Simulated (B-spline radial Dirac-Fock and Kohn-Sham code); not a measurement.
## Elastic scattering of 2.38 keV positrons by neutral nobelium

The computed values come from a radial finite-basis atomic code: relativistic (Dirac) partial waves in the static field of the Dirac-Fock atom, without polarisation or absorption potentials.

| θ (°) | dσ/dΩ (a₀²/sr) |
| --- | --- |
| 5 | 58.3 |
| 10 | 11.3 |
| 15 | 3.48 |
| 20 | 1.63 |
| 25 | 0.915 |
| 30 | 0.566 |
| 35 | 0.375 |
| 40 | 0.262 |
| 45 | 0.191 |
| 50 | 0.143 |
| 55 | 0.111 |
| 60 | 0.0876 |
| 65 | 0.0706 |
| 70 | 0.0579 |
| 75 | 0.0482 |
| 80 | 0.0408 |
| 85 | 0.0349 |
| 90 | 0.0302 |
| 95 | 0.0265 |
| 100 | 0.0235 |
| 105 | 0.0210 |
| 110 | 0.0189 |
| 115 | 0.0173 |
| 120 | 0.0158 |
| 125 | 0.0147 |
| 130 | 0.0137 |
| 135 | 0.0129 |
| 140 | 0.0122 |
| 145 | 0.0116 |
| 150 | 0.0112 |
| 155 | 0.0108 |
| 160 | 0.0105 |
| 165 | 0.0103 |
| 170 | 0.0101 |
| 175 | 0.0100 |

The total elastic cross section is 7.19 a₀², the first transport cross section 0.486 a₀² and the second, weighted with (3/2) sin²θ, 0.932 a₀². The mean deflection is ⟨1 − cos θ⟩ = 0.0675, and 1.5 % of the collisions scatter beyond 90°.
